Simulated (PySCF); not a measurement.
Job file and geometry (Å, from GFN2-xTB) of an NMR shielding run on `CC#Cc1oc[n+](C)c1F`, [C7H7FNO]+, PySCF 2.14.0, density-fitted response routines, GIAO PBE0/pcSseg-1 NMR shielding, non-relativistic, gas phase; density fitting, a coarse starting grid and PySCF grid level 2 are the driver's defaults:

```
$ OMP_NUM_THREADS=1 python probes_run.py task.json out

{"job": {"kind": "nmr", "xc": "PBE0", "basis": "pcSseg-1"}, "charge": 1, "multiplicity": 1}
C      4.105682    -0.498177    -0.435569
C      2.736945    -0.220598    -0.156937
C      1.571744     0.003556     0.076487
C      0.233280     0.274888     0.346209
O     -0.182782     1.469704     0.845016
C     -1.477452     1.432957     0.993061
N     -1.971029     0.263744     0.618260
C     -3.341104    -0.176567     0.629528
C     -0.903829    -0.492408     0.201258
F     -1.078000    -1.713333    -0.231480
H      4.657936     0.433150    -0.554756
H      4.540549    -1.064883     0.388264
H      4.187673    -1.089101    -1.347355
H     -2.018794     2.277869     1.378393
H     -3.973877     0.605108     1.041127
H     -3.662221    -0.413602    -0.386159
H     -3.431719    -1.080277     1.234205
```

Question: What does the program print?

Answer: 
```
coarse grid: 15176 points
cycle   1  E = -499.6111291881  dE =  2.462e+00  |g| = 7.706e-01  |ddm| = 4.279e+00
cycle   2  E = -499.3287051269  dE =  2.824e-01  |g| = 1.366e+00  |ddm| = 1.836e+00
cycle   3  E = -499.7432508046  dE = -4.145e-01  |g| = 1.568e-01  |ddm| = 1.260e+00
cycle   4  E = -499.7442084083  dE = -9.576e-04  |g| = 1.424e-01  |ddm| = 2.174e-01
cycle   5  E = -499.7488843190  dE = -4.676e-03  |g| = 3.345e-02  |ddm| = 1.185e-01
cycle   6  E = -499.7491247760  dE = -2.405e-04  |g| = 1.059e-02  |ddm| = 3.078e-02
cycle   7  E = -499.7491469563  dE = -2.218e-05  |g| = 3.154e-03  |ddm| = 9.651e-03
cycle   8  E = -499.7491489630  dE = -2.007e-06  |g| = 6.347e-04  |ddm| = 3.053e-03
final grid: 149864 points
cycle   9  E = -499.8237139613  dE = -3.681e-05  |g| = 1.134e-02  |ddm| = 8.821e-02
cycle  10  E = -499.8236748947  dE =  3.907e-05  |g| = 1.857e-02  |ddm| = 1.933e-02
cycle  11  E = -499.8237377845  dE = -6.289e-05  |g| = 2.637e-03  |ddm| = 1.268e-02
cycle  12  E = -499.8237392920  dE = -1.507e-06  |g| = 6.329e-04  |ddm| = 2.278e-03
cycle  13  E = -499.8237393669  dE = -7.491e-08  |g| = 2.142e-04  |ddm| = 6.174e-04
cycle  14  E = -499.8237393755  dE = -8.644e-09  |g| = 1.051e-04  |ddm| = 2.254e-04
cycle  15  E = -499.8237393782  dE = -2.655e-09  |g| = 2.018e-05  |ddm| = 9.824e-05
cycle  16  E = -499.8237393783  dE = -1.016e-10  |g| = 5.128e-06  |ddm| = 2.223e-05
converged SCF energy = -499.8237393783

GIAO shielding tensors (ppm)
atom      isotropic    diamagn.    paramagn.     s11        s22        s33       span
  0 C      180.526     256.754     -76.228    171.938    172.023    197.616     25.679
  1 C       53.157     266.366    -213.209    -29.949     -7.232    196.653    226.602
  2 C      123.138     241.349    -118.211     36.117     55.295    278.003    241.886
  3 C       55.598     265.922    -210.325      7.051     51.118    108.625    101.574
  4 O        6.718     395.339    -388.621   -143.256    -94.870    258.280    401.536
  5 C       40.225     251.772    -211.547     -3.269     19.812    104.132    107.401
  6 N       51.897     343.015    -291.118    -55.590     37.205    174.076    229.665
  7 C      154.295     240.023     -85.728    129.991    146.266    186.628     56.636
  8 C       26.683     258.606    -231.923    -35.566     37.318     78.297    113.862
  9 F      317.316     474.419    -157.103    258.573    279.287    414.089    155.517
 10 H       28.852      26.799       2.053     23.840     26.853     35.864     12.024
 11 H       28.823      27.276       1.547     23.939     26.778     35.751     11.812
 12 H       28.862      28.936      -0.074     23.864     26.936     35.786     11.922
 13 H       23.673      29.059      -5.386     19.452     24.625     26.942      7.490
 14 H       27.503      24.301       3.202     22.751     26.226     33.534     10.783
 15 H       27.462      26.041       1.421     22.877     25.472     34.037     11.160
 16 H       27.436      25.399       2.037     22.770     25.655     33.883     11.112
```

Question: Turn these shieldings into chemical shifts. δ = σ(ref) − σ, references computed at the same level: 13C (186.93 ppm) and 1H (31.72 ppm) against TMS; H2O for 17O (336.08 ppm); 15N (267.73 ppm) against NH3; 19F (170.95 ppm) against CFCl3.

Answer: Averaging equivalent atoms: C 8: 160.2; C 5: 146.7; C 1: 133.8; C 3: 131.3; C 2: 63.8; C 7: 32.6; C 0: 6.4; O 4: 329.4; N 6: 215.8; F 9: -146.4; H 13: 8.04; H 14/15/16: 4.25; H 10/11/12: 2.87 ppm. Unscaled 19F shifts against computed CFCl3 carry errors that often reach 10 to 50 ppm. Unscaled 17O shifts of doubly bonded oxygen tend to come out too high, by tens of ppm or more. Experimental scales use liquid or dissolved standards, which lie at an offset from isolated NH3 (liquid NH3: subtract about 20 ppm) and H2O (liquid H2O: subtract about 36 ppm). Unscaled 15N shifts of sp2 nitrogen come out 20 to 40 ppm too high even then.

Size and cost of the density-fitted run: 205 basis functions, about 100 core-seconds.
